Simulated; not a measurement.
PBE against B3LYP (VWN5) for C2H10OSi2 (SMILES C[SiH2][Si@@H](C)O), multiplicity 1. Each level is taken at its own relaxed geometries (where no basis is named, def2-TZVP; DFT functionals carry a dispersion term only where D3 is named).

The structure compared is the lowest at B3LYP (VWN5) among those that both levels reach and that pass the checks made (modes over 15 cm⁻¹, clear bonding, no singlet with degenerate open orbitals and, where defined, T1 under 0.022 for singlets or 0.03 for open shells and <S²> within 0.1 of the pure value). Its geometry at B3LYP (VWN5):

```xyz
15

C      2.2204    -0.5512     0.1414
Si     0.9436    -0.0191    -1.1442
Si    -1.1346     0.6053    -0.2072
C     -1.8745    -0.7171     0.8909
O     -0.9751     1.9545     0.7607
H      3.1733    -0.7917    -0.3344
H      1.8839    -1.4359     0.6859
H      2.3966     0.2435     0.8692
H      1.4790     1.1391    -1.9160
H      0.7291    -1.1225    -2.1221
H     -2.0760     0.8968    -1.3286
H     -2.0521    -1.6355     0.3257
H     -2.8299    -0.3800     1.2996
H     -1.2139    -0.9546     1.7274
H     -0.6695     2.7682     0.3518
```
Charge 0, spin multiplicity 1.

| quantity | PBE | B3LYP (VWN5) | PBE − B3LYP (VWN5) |
|---|---|---|---|
| C[C@@H](O)[SiH2][SiH3] (C1) above C[SiH2][Si@@H](C)O (C1) (kcal/mol) | 51.4 | 53.7 | -2.3 |
| mean C–H bond (Å) | 1.099 | 1.092 | +0.007 |
| mean C–Si bond (Å) | 1.884 | 1.880 | +0.004 |
| mean O–H bond (Å) | 0.969 | 0.961 | +0.009 |
| mean O–Si bond (Å) | 1.682 | 1.668 | +0.013 |
| mean Si–H bond (Å) | 1.505 | 1.491 | +0.013 |
| mean Si–Si bond (Å) | 2.363 | 2.364 | 0.000 |
| highest mode (cm⁻¹) | 3762 | 3863 | -101 |
| harmonic zero-point energy (kcal/mol) | 69.14 | 71.05 | -1.91 |

Energy differences are electronic, without zero-point terms. The ab initio and DFT runs are restricted. Only some starts were tried; other isomers or loose complexes may lie lower. Modes are matched by rank, not by symmetry. 

B3LYP (VWN5) is itself an approximate functional, so these are differences between two approximations. Differences are taken before rounding.
Bonds are judged by distance (1.2 times the sum of covalent radii, 1.32 for bridging hydrogen, 1.5 where pieces are held stiffly; atoms across a flat four-ring of two O, N, S or halogen bridges, and doubly bridged s-block atoms, are not joined).
